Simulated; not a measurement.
Reactions of C₂H₅FO, SMILES `CC(O)F`.

Isolated molecules relaxed with PBE0-D4/def2-TZVP; ΔE leaves out vibrations. CBS: MP2 limit from def2 TZ/QZ plus the TZ coupled-cluster correction, frozen cores. This one scheme is used for every species, atoms too. DFT in def2-TZVPP. Open shells (•) are unrestricted, without spin–orbit coupling. Spin–orbit coupling would lower the free atoms: a little for C, F, O. Bonds to Ga, Se are less sure, by a few kJ/mol each and by 10 to 20 or more in all where they break to atoms, as the def2 sets lack core-valence functions. Scalar relativity is left out up to krypton. One conformer a species, not always the lowest.

| reaction | CCSD(T)/CBS(def2) (kJ/mol) |
| --- | --- |
| `CC(O)F` → `[CH2]` (triplet) + `OCF` | 462 |
| `CC(O)F` + HCl → `CC(F)Cl` + H₂O | 9 |
| `CC(O)F` + HCl → `OC(F)Cl` + CH₄ | 24 |
| `CC(O)F` → `[CH]F` + CH₃OH | 437 |
| `CC(O)F` + `C#CO` → `C#COC(C)O` + H–F | -5 |
| `CC(O)F` + H₂Se → `CC(O)[SeH]` + H–F | ? |
| `CC(O)F` → `COCF` | ? |
| `CC(O)F` → 2 C• + F• + 5 H• + O• | ? |
| `CC(O)F` + `C=N` → `CC=N` + `OCF` | 3 |
| `CC(O)F` + `[OH][GaH][SH]` → `C[O][GaH][SH]` + `OCF` | 86 |

Fill in the missing values. (Best estimate.)

Computed: `CC(O)F` + H₂Se → `CC(O)[SeH]` + H–F: +9.5 kJ/mol; `CC(O)F` → `COCF`: +68.7 kJ/mol; `CC(O)F` → 2 C• + F• + 5 H• + O•: +3477.2 kJ/mol.

Largest T1 diagnostic: 0.018, for `[CH]F`.

Wall times of runs on species here (2 to 12 atoms): PBE0-D4/def2-TZVPP single point (20 runs), 0.15 to 10 s each; PBE0-D4/def2-TZVP vibrational analysis (19 runs), 0.8 s to 6.3 min each. They ran on 2 to 4 threads of various AMD EPYC, Arm Neoverse and Intel Xeon processors (where recorded). Some hosts were shared, so the times are rough. The program was a development build.
